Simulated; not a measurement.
**Two structures, one formula**

The two ends of one reaction step of CH$_{6}$F$_{2}$Si, singlet (PBE0-D4/def2-TZVP).

A:

```tsv
atom	x (Å)	y (Å)	z (Å)
Si1	-0.7033	-0.3802	-0.9576
H2	1.7221	-1.3194	1.6481
F3	-0.1608	-0.1645	-2.4369
F4	0.0182	-1.6813	-0.3908
H5	-2.1473	-0.6776	-1.0495
H6	2.1053	-0.9833	2.1939
C7	-0.2749	1.0737	0.0845
H8	0.8058	1.2329	0.1007
H9	-0.6143	0.9225	1.1120
H10	-0.7509	1.9772	-0.3042
```

B:

```csv
atom,x (Å),y (Å),z (Å)
Si1,-0.0536,-1.7263,-0.9438
H2,1.0345,-1.3610,-0.0189
F3,0.5814,-2.0682,-2.3564
F4,-0.7600,-3.0365,-0.3963
H5,-1.0809,-0.6861,-1.1332
H6,0.8598,1.1535,1.3645
C7,0.0559,1.7741,0.9693
H8,0.0669,2.7414,1.4706
H9,-0.9033,1.2876,1.1454
H10,0.1992,1.9214,-0.1011
```

Computed with an electronic-structure code (basis: def2-TZVPP); correlated methods freeze the cores. B3LYP uses VWN-RPA correlation.

Q: Which structure is lower at CCSD(T), and by how much? (Judge from chemistry; the value comes from the calculation.)

A: By the calculation: B, by 13.4 kJ/mol (electronic energy, against the other). By their contacts, A is a complex of CH₄F₂Si ([CH3][SiH]([F])[F]) + H₂ and B is a complex of SiH₂F₂ ([F][SiH2][F]) + CH₄.

All methods give the same order:

| method | E(B) − E(A) (kJ/mol) |
| --- | --- |
| SPW92 | -2.9 |
| PBE-D4 | -7.0 |
| BLYP-D4 | -10.7 |
| r2SCAN-D4 | -6.4 |
| B97M-V | -11.2 |
| PBE0-D4 | -9.4 |
| B3LYP-D4 | -13.0 |
| r2SCAN0-D4 | -8.7 |
| BHLYP-D4 | -16.5 |
| CAM-B3LYP-D4 | -14.1 |
| wB97X-V | -11.3 |
| wB97M-V | -8.7 |
| B2PLYP | -15.6 |
| PBE-QIDH | -11.3 |
| RPA on PBE | -16.4 |
| HF | -30.6 |
| MP2 | -10.1 |
| CCSD | -16.5 |
| CCSD(T) | -13.4 |

The T1 diagnostic stays at or below 0.011.

Labels in which every atom is bracketed show which atoms are joined, not bond orders.

For scale, one of the runs: CCSD(T)/def2-TZVPP, 219 basis functions (an equivalent command: `dft run in.yaml --threads 4`). Hardware: 4 CPU threads, shared host. Wall time 60 s; peak host memory 3.4 GiB.
